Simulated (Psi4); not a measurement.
Psi4 was given this input:
```
memory 2 GB

molecule {
0 2
B    -0.65587946    0.14196566    0.01662518
N     0.60502837   -0.19409535   -0.01952649
H    -1.52568697   -0.65179993   -0.02650347
H    -1.00555975    1.27397698    0.09559561
H     1.57544545    0.02666206   -0.01553258
}

set {
  basis 6-31g**
  reference uhf
  freeze_core true
  mp2_type conv
  scf_type pk
  puream true
  d_convergence 1e-8
}

energy('ccsd(t)')
print_variables()
```

What does this run give for the number of basis functions, nuclear repulsion energy?


```json
{
 "number_of_basis_functions": "43",
 "nuclear_repulsion_energy": "27.5808 Eh"
}
```

The number of basis functions follows from the elements and the basis set, and the nuclear repulsion energy from the nuclear charges and positions. Neither depends on the state on which the SCF converges.
